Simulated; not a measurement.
Cs III, configuration [Kr] 4d10 5s1.75 5p5 6s0.25 (fractional occupations, a model configuration). Calculated with a radial shooting solver on a logarithmic mesh with Libxc functionals: Dirac Kohn-Sham, HCTH/407, spin-unpolarised, spherical densities, finite nucleus; open shells are shared between the two j in proportion to 2j + 1; Fermi nuclear charge, rms radius 4.8041 fm.

Radial electron density D(r) = 4 pi r^2 rho(r):

r (bohr)  D(r) (e/bohr)
0.001671          5.398
0.002265          8.827
0.003046          13.93
0.004128          21.59
0.005594          32.08
0.007581          45.05
0.01027           58.69
0.01392           69.39
0.01887           72.96
0.02558           68.70
0.03439           63.76
0.0466            69.31
0.06316           85.88
0.0856            92.85
0.116             77.58
0.1572            67.62
0.2131            78.42
0.2888            67.59
0.3883            34.96
0.5262            28.12
0.7131            30.51
0.9665            17.15
1.31              7.822
1.775             5.267
2.406             2.461
3.261            0.5815
4.384            0.1242
5.941           0.02515
8.052          0.001684

D(r) has 4 maxima, at r = 0.0184, 0.0809, 0.229, 0.648 bohr, and minima at 0.0358, 0.151, 0.474 bohr, inside which lie 2.03, 11.18, 28.93 electrons.

Cost: the run behind this took 0.16 s of wall time on one thread (processor not recorded).
